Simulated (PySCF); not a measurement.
Telling isomers of C4H5Br apart by NMR

PySCF calculation with B3LYP/pcJ-1 (pcSseg-1 on Br) coupling constants (spin–dipole term left out of most H,H and C,H couplings), coordinates at the PBE0-D3(BJ)/def2-SVP level and NMR shieldings at PBE0/pcSseg-1/GIAO; relativity neglected, averaged over atoms made equivalent by symmetry, fast rotation or ring inversion, a single conformation, no solvent.

Shifts are taken against calculated references (same method and geometry level): TMS for ¹H (σ = 31.27 ppm) and ¹³C (σ = 184.41 ppm). Multiplet labels drop J under 1 Hz and among equivalent protons, and merge close values. Unscaled 3J(H,H) run several per cent high. Shifts are as computed. Against solution values, carbons near 30 ppm lie about +2 ppm off and those near 130 ppm about +5 ppm; carbons on Br a further +13 ppm (rms about the fit 1.9 ppm; single classes can miss by 10 ppm). Of 1328 compounds with measured shifts, 309 miss one by over three times the rms of a fit or turn the order of signals round; such compounds aren't used in these exercises. Signals without a measured value on file couldn't be tested in this way; 1H shifts scatter by 0.2 ppm about their fit, and single ones miss by 0.5 ppm. Spin–orbit coupling, which shields carbons bonded to Br, is absent.

(1) Tabulate the signals of `C[C@H]1C=C1Br`, `C=C1C[C@H]1Br` and their relative energies.

(2) What is the quickest way to tell C[C@H]1C=C1Br from C=C1C[C@H]1Br?

Results:

(1) 
| SMILES | carbon types | δC | δH | E rel. (kcal/mol) |
| --- | --- | --- | --- | --- |
| C[C@H]1C=C1Br | 1×C 2×CH 1×CH3 | 138.2, 124.0, 26.3, 23.8 | 7.33 (d, 1H), 2.04 (qd, 1H), 1.17 (d, 3H) | 14.2 |
| C=C1C[C@H]1Br | 1×C 1×CH 2×CH2 | 140.9, 118.0, 27.7, 17.4 | 6.22 (td, 1H), 6.04 (q, 1H), 3.15 (m, 1H), 1.72 (m, 1H), 1.35 (dtd, 1H) | 0.0 |

Energies are electronic energies at PBE0/pcSseg-1 on these geometries, without zero-point or thermal terms, each for the one conformer computed, which needn't be the lowest.

(2) Both give the same number of carbon signals, but DEPT or the intensities differ. The first has an alkene CH at 124.0 ppm, the second a terminal =CH2 carbon at 118.0 ppm. Their most deshielded carbons lie at 138.2 and 140.9 ppm. In the proton spectra the most deshielded non-exchanging signals are 7.33 (d, J = 2.0 Hz, 1H) and 6.22 (td, J = 3.7, 1.5 Hz, 1H).

Run times: 4 timed runs behind this (inputs of 10 atoms) needed 12 to 51 s of wall time each, on one thread (processor not recorded).
